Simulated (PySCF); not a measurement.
Caution: the highest occupied level lies above zero: in this calculation the outermost electron is unbound and held only by the finite basis, so the values depend on the basis.

# BF2, SMILES `F[B-]F` (charge -1, multiplicity 3)

All values below come from B3LYP-D3(BJ)/def2-TZVPD // B3LYP-D3(BJ)/def2-SVPD (PySCF 2.14.0).

- highest occupied spin orbital = 3.01 eV
- total energy = -224.6386 Ha
- cost = roughly 40 core-seconds

Bonded distances (Å): F1–B2 1.424, B2–F3 1.424. Bond angles (°): F1–B2–F3 114.7.
Charge -1, spin multiplicity 3. This triplet is an excited state; the ground state of the anion is a singlet, as in isoelectronic CF2.
